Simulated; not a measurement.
Reactions of CH6OSi (`C[SiH2]O`).

Gas-phase electronic energies from the program, PBE0-D4/def2-TZVP geometries. CCSD(T)/CBS is the MP2 limit (def2-TZVPP, def2-QZVPP) plus CCSD(T) − MP2 in def2-TZVPP, frozen cores. Small cases extrapolate CCSD(T) itself. Functionals use def2-TZVPP. No spin–orbit coupling; open shells (•) take unrestricted orbitals. Spin–orbit coupling would lower the free atoms: a little for F. For As outer-core shells are correlated without core-valence functions, so the limit isn't a true one: a few kJ/mol of doubt a bond, and 10 to 20 or more in all where bonds break to atoms. Scalar relativity is left out up to krypton. One conformer a species, not always the lowest.

| reaction | CCSD(T)/CBS(def2) (kJ/mol) |
| --- | --- |
| `C[SiH2]O` + `[NH]1[AlH][SiH2]1` → `C[N]1[AlH][SiH2]1` + `O[SiH3]` | 81 |
| `C[SiH2]O` → `[CH2]` (triplet) + `O[SiH3]` | ? |
| `C[SiH2]O` + `N=C(N)S` → `N=C(S)N[SiH2]O` + CH₄ | -63 |
| `C[SiH2]O` + `C=C[SiH](O)O[SiH2]O` → `C=C[Si@@H](O)O[Si@@H](C)O` + `O[SiH3]` | -6 |
| `C[SiH2]O` + `[AsH3]` → `O[SiH2][AsH2]` + CH₄ | ? |
| `C[SiH2]O` → H₂O + `C[SiH]` | 326 |
| `C[SiH2]O` + `BN` → `BN[SiH2]C` + H₂O | 45 |
| `C[SiH2]O` + F• → `C[SiH]O`• + H–F | ? |
| `C[SiH2]O` + `S[SiH](Cl)Cl` → `CS[SiH](Cl)Cl` + `O[SiH3]` | 54 |

Q: Fill in the missing values. (An estimate is asked.)

A: The calculation gave: `C[SiH2]O` → `[CH2]` (triplet) + `O[SiH3]`: +483.2 kJ/mol; `C[SiH2]O` + `[AsH3]` → `O[SiH2][AsH2]` + CH₄: -29.8 kJ/mol; `C[SiH2]O` + F• → `C[SiH]O`• + H–F: -182.9 kJ/mol.

Largest T1 diagnostic: 0.015, for `[NH]1[AlH][SiH2]1`.

Extrapolated directly: `C[SiH2]O` → H₂O + `C[SiH]`; `C[SiH2]O` + `BN` → `BN[SiH2]C` + H₂O.

Wall times of runs on species here (2 to 18 atoms): PBE0-D4/def2-TZVPP single point (20 runs), 0.15 to 9.5 s each on 2 to 4 threads, plus one NVIDIA H100 GPU for 3 of the runs; PBE0-D4/def2-TZVP vibrational analysis (17 runs), 0.8 s to 8.4 min each on 2 to 4 threads. They ran on various AMD EPYC, Arm Neoverse and Intel Xeon processors (where recorded). Some hosts and some GPUs were shared, and the program was a development build.
